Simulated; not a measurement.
Program: an electronic-structure code.

Input:

```yaml
crystal:
  periodic: [false, false, false]
  atoms:
    - { symbol: F, position_ang: [1.241508, 0.641981, 2.959151] }
    - { symbol: B, position_ang: [1.291323, 0.1082, 1.711664] }
    - { symbol: O, position_ang: [0.289635, -0.619454, 1.341917] }
    - { symbol: Si, position_ang: [-0.869358, -0.670842, -0.019794] }
    - { symbol: H, position_ang: [-0.945287, 0.487219, -0.913207] }
    - { symbol: H, position_ang: [-0.541783, -1.853356, -0.8406] }
    - { symbol: H, position_ang: [-2.17889, -0.69234, 0.787827] }
magnetization:
  spin_polarized: true
  initial_magnetization: 1
basis:
  gaussian: { orbitals: STO-3G }
hamiltonian:
  xc: pbe
md:
  timestep: 0.5
  n_steps: 25
  ensemble: nvt_langevin
  temperature: 700.0
  initial_velocities: maxwell_boltzmann
  seed: 250356
  friction: 0.05
  temperature_schedule: [{ n_steps: 500, end_temperature: 100.0 }]
```

Command:

```bash
$ dft run input.yaml --threads 1 --pin off --max-ram 2048MiB --backend cpu --events-out ev --progress --plain --runs-dir out
```

Problem. Does this input run?

Solution. The program refused the input.

```
Error: invalid value for `md.temperature_schedule`: takes 500 steps (the sum of its n_steps), more than the run's md.n_steps: 25 — raise that, or shorten the schedule
```

Run time: the PBE/STO-3G dynamics run behind this (7 atoms in its input) lasted 0.02 s of wall time on one thread of AMD EPYC 9R45 (Zen 5). The host was shared with other jobs. The program was a development build.
